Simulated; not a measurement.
C$_{3}$H$_{10}$Si$_{2}$ (`C[SiH2]/C=C/[SiH3]`). Charge 0, multiplicity 1.

| atom | x (Å) | y (Å) | z (Å) |
| --- | --- | --- | --- |
| C1 | -0.428 | 1.583 | 2.243 |
| Si2 | -0.902 | -0.030 | 1.421 |
| C3 | 0.263 | -0.448 | 0.025 |
| C4 | -0.117 | -0.566 | -1.253 |
| Si5 | 1.052 | -0.968 | -2.646 |
| H6 | -0.463 | 2.408 | 1.528 |
| H7 | 0.584 | 1.529 | 2.650 |
| H8 | -1.110 | 1.814 | 3.066 |
| H9 | -0.872 | -1.123 | 2.435 |
| H10 | -2.276 | 0.052 | 0.851 |
| H11 | 1.319 | -0.598 | 0.260 |
| H12 | -1.172 | -0.418 | -1.491 |
| H13 | 0.644 | -2.224 | -3.333 |
| H14 | 2.423 | -1.129 | -2.094 |
| H15 | 1.054 | 0.118 | -3.664 |

(1) What are the harmonic wavenumbers in cm⁻¹ at PBE0-D4/def2-TZVP (finite differences of forces, unscaled)? (An estimate is asked.)

(2) Is this a minimum?

(3) Give the ideal-gas thermochemistry at 298.15 K and 1 bar (rigid rotor, harmonic oscillator; point group C1, symmetry number 1).

(4) And at 400, 500, 600, 800 and 1000 K?

(5) Rotational constants (cm⁻¹)?

## Answers

(1) The program gave: 60, 96, 134, 141, 180, 248, 266, 486, 564, 584, 669, 687, 732, 752, 818, 822, 883, 895, 929, 935, 945, 951, 1049, 1194, 1275, 1315, 1450, 1451, 1634, 2198, 2207, 2214, 2215, 2227, 3051, 3103, 3114, 3136, 3140.

(2) Yes, all 39 modes are real.

(3) Zero-point energy 291.6 kJ/mol; H(298) − E = 317.2 kJ/mol; entropy 382.0 J/(mol·K), of which translation 166.6, rotation 116.7, vibration 98.8; G(298) − E = 203.3 kJ/mol. Modes under 100 cm⁻¹ are hindered rotations or soft bends, so the harmonic entropy is rough.

(4) 
```csv
T (K),H − E (kJ/mol),S (J/mol/K),G − E (kJ/mol)
400,333.0,427.2,162.1
500,351.3,468.1,117.3
600,372.1,506.0,68.5
800,419.2,573.5,-39.6
1000,472.0,632.3,-160.3
```

(5) 0.3394, 0.03345, 0.03219.

Wall times of runs on this molecule (15 atoms): PBE0-D4/def2-TZVP relaxation, 20 s; PBE0-D4/def2-TZVP vibrational analysis, 2.7 min. They ran on 4 threads of Intel Xeon Platinum 8581C. The hosts were shared with other jobs. The program was a development build.
